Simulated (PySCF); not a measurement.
Problem. Give a PBE0-D3(BJ)/def2-SVP geometry of `CN[SiH2]SC`.

Solution. 
Z-matrix in Å and degrees, rows numbered from 1:
```
C 
N   1  1.4430
Si  2  1.7265  1  126.40
S   3  2.1386  2  109.86  1  -144.63
C   4  1.8230  3   99.86  2    54.20
H   1  1.1064  2  113.67  3   -98.94
H   1  1.1036  2  111.68  3   139.10
H   1  1.1011  2  109.69  3    20.76
H   2  1.0146  1  114.37  3   164.93
H   3  1.4959  2  104.78  1   -21.87
H   3  1.4970  2  117.09  1    99.33
H   5  1.0992  4  111.06  3    81.61
H   5  1.0989  4  110.24  3   -40.27
H   5  1.0981  4  107.43  3  -159.20
```

S4 (sulfur bonded to C and Si) is bent (angle 99.9°). N2 (silicon-bound nitrogen) is almost planar (angles 126.4°, 117.6° and 114.4°, sum 358.4°, 0.10 Å off the plane of its three neighbours). Si3 (SiH2 silicon) is distorted tetrahedral (angles from 102.3° to 117.1°). Of the pairs four or more bonds apart, N2···H13 is among the closest relative to their van der Waals radii: 2.77 Å, 101 % of the sum of Bondi's values.

Level of theory: PBE0-D3(BJ)/def2-SVP geometry optimisation, gas phase in PySCF.

Point group: C1 (no symmetry element, even within 0.4 Å). Whether it is a minimum is left open (no frequencies). The numbers are those of one conformer (C1–N2–Si3–S4 -145°, N2–Si3–S4–C5 54°).

Run time: the PBE0-D3(BJ)/def2-SVP geometry optimisation behind this (14 atoms in its input) took 2.1 min on one thread of Arm Neoverse N1, with a peak memory of 0.52 GiB. The host was shared, so the time is rough.
